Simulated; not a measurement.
`BCBCl` + ethanol → `CCOBCl` + `BC`  (ligand exchange at a B–C bond)

Program: an electronic-structure code. Geometries: PBE0-D4/def2-TZVP. ΔE: electronic, gas phase. CBS: MP2 limit from def2 TZ/QZ plus the TZ coupled-cluster correction, frozen cores. This one scheme is used for every species. DFT in def2-TZVPP. Each species was taken in one conformer, which may not be the lowest.

```csv
level,ΔE (eV)
r2SCAN-D4,-1.31
PBE0,-1.26
LC-ωPBE,-1.29
MP2/def2-QZVPP,-1.30
```

Task: What does CCSD(T)/CBS give? (Best estimate.)

Result: Computed: -1.29 eV. The listed levels differ from it by -0.02, 0.03, 0.00, -0.01 eV.

Largest T1 diagnostic among the species: 0.012.

At CCSD(T), def2-SVP lies −0.16 eV from the extrapolated value and def2-TZVPP −0.02 eV. Leaving LDA and LC-ωPBE aside and taking each functional with its dispersion term where it has one, the values, not all of them listed here, spread over 0.16 eV, from CAM-B3LYP-D4 to revPBE-D4. LDA lies −0.04 eV from PBE without D4.

CCSD(T)/CBS has its own doubt, a few kJ/mol and more with outer-core shells, so smaller differences from it don't rank the levels.

Wall times of runs on species here (7 to 11 atoms): revPBE-D4/def2-TZVPP single point (4 runs), 0.95 to 2.3 s each; PBE0-D4/def2-TZVP vibrational analysis (4 runs), 38 s to 2 min each. They ran on 2 to 4 threads of Arm Neoverse V1 or Intel Xeon Platinum 8581C (where recorded). Some hosts were shared, so the times are rough. The program was a development build.
